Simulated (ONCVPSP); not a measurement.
**Logarithmic derivatives: nickel, ONCV**

* Element: nickel (Ni)
* Generator: ONCVPSP 4.0.1
* Type: optimised norm-conserving Vanderbilt (ONCV)
* Functional: PBE
* Relativity: non-relativistic
* Frozen core: [Ne]
* Valence charge: 18
* Reference configuration: 3s2 3p6 3d8 4s1 (charge +1)
* Partial waves: 3s+4s: rc 1.00 bohr, ncon 5, nbas 8, qcut 10.7 1/bohr, 2 projectors; 3p: rc 0.70 bohr, ncon 4, nbas 7, qcut 12.6 1/bohr, 2 projectors, debl 2.9 Ha; 3d: rc 0.80 bohr, ncon 3, nbas 8, qcut 13.4 1/bohr, 2 projectors, debl 3.4 Ha
* Local potential: polynomial inside 0.55 bohr (lpopt 4, dvloc0 6 Ha)
* Core correction: Teter function, fcfact 5, rcfact 1.45

In the p channel the program set the typed energies aside and used -2.931, 0.250 Ha.

The phase is arctan(r·R′/R) of the radial function R(r), unwrapped; energies in Ha, scanned from -6 to 5 Ha. A pole is an energy at which the radial function vanishes at the test radius. The pseudo phase is shifted by a multiple of π to meet the all-electron one at the reference energy, and phase errors are pseudo minus all-electron; the curves can meet again beyond the range given. Levels narrower than the energy grid can be missing from the lists of poles.

```tsv
channel	radius (bohr)	reference energy (Ha)	poles, all-electron	poles, pseudo	unbroken range about the reference energy with phases within 0.05 rad	phase error 1 Ha above the reference energy (rad)
s	1.01	-0.48	-1.88	-1.88	the whole range	-0.000
p	0.71	-2.93	none	none	the whole range	-0.000
d	0.81	-0.67	4.23	4.23	the whole range	-0.000
```

Phases in the s channel:

| E (Ha) | all-electron | pseudo |
| --- | --- | --- |
| -5.96 | -0.355 | -0.355 |
| -5.40 | -0.783 | -0.783 |
| -4.84 | -1.066 | -1.066 |
| -4.28 | -1.244 | -1.244 |
| -3.72 | -1.361 | -1.361 |
| -3.16 | -1.444 | -1.444 |
| -2.60 | -1.507 | -1.507 |
| -2.04 | -1.558 | -1.558 |
| -1.48 | -1.600 | -1.600 |
| -0.92 | -1.638 | -1.638 |
| -0.36 | -1.673 | -1.673 |
| 0.20 | -1.706 | -1.706 |
| 0.76 | -1.739 | -1.739 |
| 1.32 | -1.774 | -1.774 |
| 1.88 | -1.811 | -1.811 |
| 2.44 | -1.853 | -1.853 |
| 3.00 | -1.901 | -1.901 |
| 3.56 | -1.958 | -1.959 |
| 4.12 | -2.030 | -2.031 |
| 4.68 | -2.123 | -2.124 |

Run time: the ONCVPSP run behind this took 3.7 s on one thread (processor not recorded).
